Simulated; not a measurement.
Isoelectronic series with 9 electrons, all held in the configuration [He] 2s2 2p5, which need not be the ground one along the series. Calculated with a radial shooting solver on a logarithmic mesh with Libxc functionals: scalar-relativistic Kohn-Sham, LDA (Slater exchange, Perdew-Wang correlation), spin-unpolarised, spherical densities, finite nucleus; Fermi nuclear charge, rms radius of each element as measured or else 0.836 A^(1/3) + 0.57 fm. Total energies (hartree) and mean radii <r> (bohr):

| ion | E (hartree) | 2p | 2s | 1s |
|---|---|---|---|---|
| Sb42+ | -4664.17319 | 0.1038 | 0.1195 | 0.02841 |
| Pr50+ | -6380.3698 | 0.08789 | 0.1006 | 0.02408 |
| Ho58+ | -8407.6247 | 0.07595 | 0.08622 | 0.02073 |
| Re66+ | -10773.8701 | 0.06662 | 0.07474 | 0.01803 |
| Bi74+ | -13515.9716 | 0.05909 | 0.06530 | 0.01579 |
| Pa82+ | -16683.4695 | 0.05288 | 0.05731 | 0.01387 |
| Es90+ | -20344.9270 | 0.04766 | 0.05038 | 0.01219 |
| Bh98+ | -24597.9199 | 0.04318 | 0.04422 | 0.01068 |

Run times: 8 timed runs behind this took 0.05 s of wall time each, on one thread (processor not recorded).
